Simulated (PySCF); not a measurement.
# What settings do to a single point of Tb(CH3)3

The sound run of Tb(CH3)3 (singlet in the valence; each metal's 4f electrons, 8 of them, lie in its core potential, out of spins and levels; a saddle point, relaxed within its symmetry) uses PySCF 2.14.0, RKS PBE, Tb lcecp-1-SVP with ECP54, C def2-SVP, H def2-SVP; non-relativistic Hamiltonian with scalar-relativistic core potentials where named; density fitting; no spin-orbit coupling, grid (50, 194), threshold 1e-8 Eh and 55 cycles, at the relaxed geometry:

```xyz
13

Tb    0.0000    0.0000   -0.9334
C     2.1613   -0.0059    0.0462
H     2.9799    0.3802   -0.6062
H     2.1611    0.6333    0.9596
H     2.4612   -1.0286    0.3716
C    -1.0755    1.8747    0.0462
H    -1.8192    2.3905   -0.6062
H    -1.6290    1.5550    0.9596
H    -0.3398    2.6458    0.3716
C    -1.0858   -1.8688    0.0462
H    -1.1606   -2.7708   -0.6062
H    -0.5321   -2.1883    0.9596
H    -2.1214   -1.6172    0.3716
```

There Tb1 has a Mulliken charge of 0.87 e and the dipole about the centre of mass is 4.25 D. Each run below changes one thing and starts from free metal ions and neutral atoms unless it says otherwise; with 55 cycles, smearing, a level shift and second-order steps follow where DIIS fails, and their cycles count. Energy shifts count from the sound run. On f atoms grids over 110 angular points are at least (60, 302).

```
                                                       change    outcome  cycles  energy shift (eV)  largest force component (eV/Å)  charge on Tb1 (e)  dipole about the centre of mass (D)
start from a density of up to 30 smeared cycles (not counted)  converged       7             0.0000                            0.01               0.87                                 4.25
```

**Question.** One further run converged with energy shift (eV) 0.57, largest force component (eV/Å) 1.37, charge on Tb1 (e) 0.91, dipole about the centre of mass (D) 4.62. Which change was it?
A. cycle limit 5
B. grid (10, 14)
C. all coordinates × 1.05

**Answer.** C.

**Question.** And the other changes listed?

**Answer.** 
| change | outcome | cycles | energy shift (eV) | largest force component (eV/Å) | charge on Tb1 (e) | dipole about the centre of mass (D) |
| --- | --- | --- | --- | --- | --- | --- |
| grid (10, 14) | converged | 9 | -9.32 | 14.35 | 1.16 | 4.78 |
| cycle limit 5 | not converged | 5 | – | – | – | – |

Unsound on purpose, so not properties of the compound: grid (10, 14).

Forces carry noise of the integration grid, about 0.01 to 0.03 eV/Å.

An lcecp potential fixes the number of 4f electrons, so in runs with it no electron can move into or out of that shell.

Run times: 6 timed runs behind this (inputs of 13 atoms; 1 unconverged or failed) lasted 2.4 s to 1.9 min of wall time each (median 6.4 s), on 2 threads of Arm Neoverse V2. The hosts were shared with other jobs.
